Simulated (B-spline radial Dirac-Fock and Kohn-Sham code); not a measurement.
**Fm⁷⁺: non-radiative channels of the L3 vacancy**

System: fermium as Fm⁷⁺, configuration [Rn] 5f7.

Input file task.json (cfg lists n, l and occupation; rrms is the nuclear radius in fm):

```json
{"items": [{
  "Z": 100,
  "q": 7,
  "cfg": [[1, 0, 2], [2, 0, 2], [2, 1, 6], [3, 0, 2], [3, 1, 6], [3, 2, 10], [4, 0, 2], [4, 1, 6], [4, 2, 10], [4, 3, 14], [5, 0, 2], [5, 1, 6], [5, 2, 10], [5, 3, 7], [6, 0, 2], [6, 1, 6]],
  "A": 257,
  "rrms": 5.8852,
  "do": ["binding", "quiet", "decay"],
  "holes": ["K", "L1", "L2", "L3", "M1", "M2", "M3", "M4", "M5", "N1", "N2", "N3", "N4", "N5", "N6", "N7"]
}]}
```

Launch: `python xray_run.py task.json out`

Calculated with a radial finite-basis atomic code, using independent-particle radiative and Coulomb Auger rates from relativistic LDA hole-state orbitals, with Dirac-Fock energies. Kinetic energies are configuration averages from the vacuum level; the two-hole energies are estimated from single-hole states.

```tsv
transition	kinetic energy (eV)	width (meV)	share (%)
L3-M1M3	8016.8	161	3.2
L3-M2M3	8431.9	277	5.5
L3-M2M5	9342.3	85.5	1.7
L3-M3M3	9807.9	291	5.7
L3-M3M4	10460.9	333	6.6
L3-M3M5	10729.2	403	8.0
L3-M4M5	11370.0	872	17.2
L3-M5M5	11635.1	534	10.5
L3-M3N2	13502.1	68.3	1.3
L3-M3N3	13885.5	126	2.5
L3-M3N4	14195.3	80.2	1.6
L3-M3N5	14264.0	95.4	1.9
L3-M5N3	14804.7	73.1	1.4
L3-M4N5	14922.9	146	2.9
L3-M5N4	15115.1	178	3.5
L3-M5N5	15184.9	207	4.1
```

The listed channels hold 78 % of the non-radiative rate. Summed by principal shells, of 5.06 eV in all: LMM 61.4 %, LMN 27.8 %, LMO 5.9 %, LNN 2.9 %, LNO 1.2 %, LMP 0.5 %.
